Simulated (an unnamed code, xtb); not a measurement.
**Relative energy of two isomers of C2H10B2N2**

We compare a, `BNB(C)NC`, a singlet, with b, `BNB(N)CC`, a singlet. Both are isolated molecules in the gas phase, relaxed with B3LYP-D3(BJ)/def2-SVP; each stands in its lowest conformer found.

Quicker runs give these differences E(b) − E(a): GFN2-xTB +0.2 kcal/mol; HF/STO-3G −1.6 kcal/mol (at GFN2-xTB geometries); r2SCAN-D4/def2-SVP −4.8 kcal/mol (at GFN2-xTB geometries).

**Question.** Estimate E(b) − E(a) at the level CCSD(T)/def2-SVP + ΔMP2/def2-TZVPP.

**Answer.** Calculated at CCSD(T)/def2-SVP + ΔMP2/def2-TZVPP: E(b) − E(a) = −6.1 kcal/mol, so structure b lies lower.

How the difference moves with the method:

| level | geometry | E(b) − E(a) (kcal/mol) | departure from the last row (kcal/mol) | job, with rough time for the two |
| --- | --- | --- | --- | --- |
| GFN2-xTB | GFN2-xTB | +0.2 | +6.3 | optimisation |
| HF/STO-3G | GFN2-xTB | −1.6 | +4.5 | single point, 0.35 s |
| r2SCAN-D4/def2-SVP | GFN2-xTB | −4.8 | +1.3 | single point, 3.3 s |
| B3LYP-D3(BJ)/def2-SVP | B3LYP-D3(BJ)/def2-SVP | −4.5 | +1.7 | optimisation, 42 s |
| HF/def2-SVP | B3LYP-D3(BJ)/def2-SVP | −5.0 | +1.1 | part of the CCSD(T) run |
| MP2/def2-SVP | B3LYP-D3(BJ)/def2-SVP | −5.9 | +0.2 | part of the CCSD(T) run |
| CCSD(T)/def2-SVP | B3LYP-D3(BJ)/def2-SVP | −5.4 | +0.8 | single point |
| CCSD(T)/def2-SVP + ΔMP2/def2-TZVPP | B3LYP-D3(BJ)/def2-SVP | −6.1 |  | single point, 47 s |

As drawn, b has 1 C–C, 1 N–H in place of 1 C–N, 1 C–H.

GFN2-xTB finds them nearly level. The largest departure from CCSD(T)/def2-SVP + ΔMP2/def2-TZVPP is that of GFN2-xTB, 6.3 kcal/mol. The last row adds to CCSD(T) the change of the MP2 difference between the two basis sets, here −0.8 kcal/mol.

With thermal terms from frequencies at re-optimised GFN2-xTB minima (ideal gas, soft modes damped towards free rotors, one conformer each, 298.15 K, 1 atm): the zero-point term adds +0.6 kcal/mol; ΔH is −5.7 and ΔG −5.0 kcal/mol.

The correlated steps freeze 6 core orbitals. Codes used: unnamed code, xtb 6.7.1; the last row on 4 threads of Arm Neoverse V1 on a shared host.

Wall-clock times with 16 atoms in the input: unnamed code (10 runs), 0.17 to 26 s each. They ran on 4 threads of Arm Neoverse V1. The machines were shared, so the times are rough. The unnamed code was a development build.
